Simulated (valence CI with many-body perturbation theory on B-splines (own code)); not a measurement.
Valence orbitals of Ts⁸³⁺

Calculated by relativistic CI+MBPT: six valence electrons over a frozen Dirac-Fock core [Ar] 3d10, radial functions for each j: 9 s, 9 p, 8 d, 6 f, 3 g, 1 h, with the one-electron correlation potential Σ1, the two-electron term Σ2, the three-electron term Σ3, Breit, model QED; selected CI, second order for the rest, scaled by the run's own slope (own B-spline code, finite nucleus).

No measured spectrum was set against this ion. As an estimate, large intervals hold to a few tenths of a per cent, small ones and those within an open d or f shell to about a per cent. Among the levels kept, up to 760 cm⁻¹ of a level comes from second order outside the variational space, and about a tenth of that is noise between levels of different J, which matters for small intervals. The start configuration was taken from a lighter ion of the sequence.

These are the spectroscopic orbitals of the CI (the correlating ones are not listed), shaped by the core and the other valence electrons. h is the expectation value of the core's Dirac-Fock operator, without the valence repulsion; Σ1 is computed up to l = 3 at one energy for each symmetry, that of its lowest orbital but kept below the first core excitation, so for empty shells it is not the orbital's own correlation shift; Breit and QED include the response of the core, and the two lowest orbitals of each symmetry also the frequency dependence of Breit exchange, which makes a step in that column.

```
Orbital  h (hartree)  Σ1 (cm⁻¹)  Breit (cm⁻¹)  QED (cm⁻¹)  ⟨r⟩ (bohr)
  4s1/2      -343.94     -20851        113850       75177      0.1962
  5s1/2      -205.51      -7398         49792       34488      0.3311
  6s1/2      -136.46      -3566         25610       18362      0.5028
  7s1/2      -97.132      -2025         15127       10953      0.7096
  4p1/2         -336     -23953        177581       21027      0.1901
  5p1/2      -201.61      -8550         78780        9619      0.3273
  6p1/2      -134.29      -4165         40076        5158      0.5006
  7p1/2      -95.812      -2379         23820        3088      0.7093
  4p3/2      -288.47     -15104         66604       20011      0.2244
  5p3/2      -178.97      -6237         31418        9681      0.3712
  6p3/2      -121.78      -3240         20849        5384      0.5540
  7p3/2      -88.183      -1918         12722        3302      0.7723
  4d3/2      -277.08     -19330         64954        -652      0.2112
  5d3/2       -173.4      -7669         30961        -116      0.3616
  6d3/2      -118.66      -3953         17264       -10.3      0.5474
  4d5/2      -268.95     -16568         42532        2284      0.2192
  5d5/2      -169.36      -6528         19516        1279      0.3714
  6d5/2      -116.37      -3362         11043         767      0.5592
  4f5/2      -257.69     -17825         32765       -2290      0.1930
  5f5/2      -164.24      -5841         13848       -1078      0.3494
  4f7/2         -255     -15668         16682        -514      0.1966
  5f7/2      -162.79      -5192          7134        -192      0.3536
  5g7/2      -159.91                     2011        -342      0.3162
  5g9/2      -159.22                      547        79.4      0.3185
```

Among the shells of the start configuration 4s2 4p4, Σ1 is largest in size for 4p1/2, where it is 0.032 % of h.

Lowest root of each symmetry, sizes in configuration state functions:

```tsv
J	Parity	Roots	Reference	Variational	Second order	Change by selected CI (cm⁻¹)	Change by second order (cm⁻¹)
0	even	4	25	36500	549247	-37920	-8
1	even	4	42	60000	1599402	-53258	-156
2	even	8	71	59996	3034281	-40182	-173
3	even	4	59	59968	2807041	-50259	-469
4	even	5	59	60000	3046362	-49949	-472
5	even	2	35	48836	3032569	-52128	-136
0	odd	2	18	23543	513645	-46134	-19
1	odd	4	47	59992	2093620	-47116	-106
2	odd	5	62	59964	3478028	-45979	-355
3	odd	5	65	59973	3760963	-47310	-391
4	odd	4	56	59990	3662171	-45922	-353
5	odd	2	39	57899	2962033	-52901	-101
```

Time and hardware: the run behind this needed 15 min on one thread of Intel Xeon at 2.3 GHz. The host was shared with other jobs, which can slow a run.
